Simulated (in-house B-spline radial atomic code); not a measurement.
Successive ionisation energies of lawrencium; each step leads to the configuration of the next row (after the last: [Ar] 3d4). NIST's values go from ground level to ground level; the uncertainty of those that are theory runs from under 0.1 % in few-electron ions to several per cent in heavy many-electron ones. Computed with a radial B-spline atomic code at the basis-set limit: non-relativistic Hartree-Fock, average of the configuration, point nuclei.

This level leaves out relativity, spin-orbit splitting included, which matters for heavy ions.

```tsv
ion	configuration	ionisation energy (eV)	tabulated value (eV)	tabulated kind	computed minus tabulated (eV)	highest orbital	largest mean radius (bohr)
Lr74+	[Ar] 3d10 4s1	5569.3	6390	tabulated theory	-821	4s	0.27682
Lr75+	[Ar] 3d10	?	?	tabulated theory	?	?	?
Lr76+	[Ar] 3d9	?	?	tabulated theory	?	?	?
Lr77+	[Ar] 3d8	10344.8	10310	tabulated theory	35	3d	0.14552
Lr78+	[Ar] 3d7	10541.7	10520	tabulated theory	22	3d	0.14501
Lr79+	[Ar] 3d6	10740.0	10720	tabulated theory	20	3d	0.14451
Lr80+	[Ar] 3d5	10939.9	10920	tabulated theory	20	3d	0.14401
```

(1) Fill in the row of Lr75+.

(2) Fill in the row of Lr76+.

(3) Where is the largest jump?

Results:

(1) ionisation energy (eV): 9955.4; tabulated value (eV): 9920; computed minus tabulated (eV): 35; highest orbital: 3d; largest mean radius (bohr): 0.14655.

(2) ionisation energy (eV): 10149.3; tabulated value (eV): 10110; computed minus tabulated (eV): 39; highest orbital: 3d; largest mean radius (bohr): 0.14603.

(3) From Lr74+ to Lr75+, by a factor of 1.79 (5569.3 to 9955.4 eV); the highest orbital goes from 4s to 3d.

Time and hardware: 8 timed runs behind this took 0.03 to 0.11 s of wall time each (median 0.05 s), on one thread (processor not recorded).
